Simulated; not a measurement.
**Interaction energy ladder**

The pair of C2H7N (SMILES CNC, atoms 1–10) and AlSi2H7O3 (SMILES [SiH3]O[Al](O)O[SiH3], atoms 11–23), both closed shells, in one local arrangement (a lower one may exist), relaxed at PBE0-D4/def2-TZVP:

```
atom    x (Å)    y (Å)    z (Å)
  C1   0.3067  -1.0404  -2.3051
  N2   0.0367   0.1524  -1.4859
  C3   0.7044   1.3484  -2.0208
  H4  -0.2491  -1.8847  -1.8995
  H5   1.3720  -1.2622  -2.2466
  H6   0.0223  -0.8734  -3.3476
  H7  -0.9667   0.3161  -1.4836
  H8   1.7814   1.1915  -1.9646
  H9   0.4446   2.2096  -1.4066
 H10   0.4154   1.5293  -3.0598
Si11  -0.4995   2.2998   2.2506
 O12   0.1834   1.3252   1.1631
Al13   0.5458  -0.1711   0.4124
 O14   2.1995  -0.5507   0.1633
 O15  -0.5318  -1.4448   0.7937
Si16  -1.3984  -2.4283   1.7316
 H17  -0.8739   3.5940   1.6094
 H18   0.4352   2.5991   3.3723
 H19  -1.7380   1.7044   2.8303
 H20   2.8871  -0.3407   0.7898
 H21  -2.7017  -2.7420   1.0772
 H22  -0.6872  -3.7170   1.9671
 H23  -1.6880  -1.8145   3.0594
```

Computed with an electronic-structure code (basis: def2-TZVPPD, with def2-QZVPPD for the basis limit); correlated methods freeze the cores. B3LYP uses VWN-RPA correlation. Extrapolation: Hartree–Fock as exp(−7.88 √X), correlation as X^−2.97. Interaction energies count from these two fragments, frozen as in the pair, with the counterpoise correction; negative means bound.

Task: What is the interaction energy by CCSD(T) at an estimated basis limit (MP2 extrapolated from triple and quadruple zeta, plus CCSD(T) − MP2 in triple zeta)? (Judge from chemistry; the value comes from the calculation.)

Result: The calculation gives: -212.4 kJ/mol. Hartree–Fock alone gives -185.4 kJ/mol at the basis limit. It counts from the two fragments frozen as in the pair.

The same quantity by other methods in triple zeta, and each one's difference from that estimate:
```
   method  E_int (kJ/mol)  difference
   PBE-D4          -202.4        10.0
revPBE-D4          -202.8         9.7
  BLYP-D4          -199.0        13.5
r2SCAN-D4          -215.1        -2.7
   B97M-V          -213.3        -0.9
  PBE0-D4          -213.8        -1.4
 B3LYP-D4          -209.4         3.0
 HSE06-D4          -212.7        -0.3
  wB97X-V          -211.4         1.1
  wB97M-V          -211.1         1.3
   B2PLYP          -191.9        20.5
       HF          -184.8        27.7
      MP2          -204.7         7.7
     CCSD          -202.7         9.8
  CCSD(T)          -205.3         7.2
```
Differences are method less estimate.

Task: Which atoms make the shortest contact between the fragments?

Result: N2 and Al13, 1.99 Å apart.

Energy to bend the free fragments (PBE0-D4 minima) into their shapes in the pair, CCSD(T)/def2-TZVPPD: C2H7N 1.1 kJ/mol; AlSi2H7O3 49.3 kJ/mol. This must be added to the interaction energy to get the binding energy from relaxed fragments.

Basis-set superposition shift (counterpoise-corrected less uncorrected): CCSD(T) 11.7; MP2 11.5; HF 1.7; PBE0-D4 2.0; wB97M-V 1.8 kJ/mol.

T1 diagnostic: at most 0.014.

For scale, one of the runs: CCSD(T)/def2-TZVPPD, 613 basis functions, launched by `dft run in.yaml --threads 11 --pin off --events-out ev --progress --plain --max-ram 120832MiB --backend cuda --devices 0, --max-vram 75GiB`. Time: 52 s of wall clock on 11 CPU threads of an AMD EPYC 7R13 and one NVIDIA H100; the host was shared. Peak host memory: 1.9 GiB.
